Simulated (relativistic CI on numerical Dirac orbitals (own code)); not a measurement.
# Sensitivity of the levels of Mc XXVII to α and to the nuclear radius

Computed by Dirac-Coulomb-Breit CI, KLI orbitals optimised for each configuration, derivatives by finite differences, unscaled Slater integrals, QED left out (own radial code, finite nucleus).

CI space (outside the closed core [Xe] 4f14 5d10): 5f8 6s2 6p, 5f10 6s. The list is cut by size and lacks configurations that can hold low levels.

With x = (α/α₀)² − 1 an excitation energy changes as ω = ω₀ + qx; K = 2q/ω₀ is the relative enhancement. Terms are leading LS components, so labels can repeat. The field-shift factor is F = δν/δ⟨r²⟩ for the transition from the lowest level.

Lowest level 5f8 6s2 6p 6F°_11/2.

```
              Level  ω₀ (cm⁻¹)   q (cm⁻¹)      K  F (GHz/fm²)
 5f8 6s2 6p 4D°_7/2     8231.0      -1810  -0.44        -6.51
5f8 6s2 6p 4H°_13/2     9242.2       8193   1.77        -22.2
 5f8 6s2 6p 4F°_9/2    14562.0       3248  0.446        -18.4
 5f8 6s2 6p 4P°_3/2    29066.1       4295  0.296        -2.42
 5f8 6s2 6p 4D°_5/2    32703.0       6757  0.413        -8.08
 5f8 6s2 6p 8F°_9/2    47936.2      55200    2.3         69.5
    5f10 6s 6I_17/2    51254.9  3.542e+06    138       -18100
5f8 6s2 6p 6G°_11/2    53536.1      47510   1.78         59.8
 5f8 6s2 6p 4D°_1/2    55431.5      24710  0.892           22
 5f8 6s2 6p 6D°_5/2    59093.2      58910   1.99         59.2
 5f8 6s2 6p 6F°_7/2    62952.3      54160   1.72         59.8
5f8 6s2 6p 6G°_13/2    64775.0      50670   1.56         46.9
5f8 6s2 6p 6F°_11/2    70402.7      72380   2.06         21.6
```

At this charge transitions that keep the count of f electrons are usually good to a few per cent. Terms inside the open d or f shell come out 10 to 20 % too wide with unscaled integrals. Levels that differ in their count of f electrons can be misplaced by several ten thousand cm⁻¹, since the correlation energy of f electrons is missing or only estimated; rates across such gaps can be off by orders of magnitude.
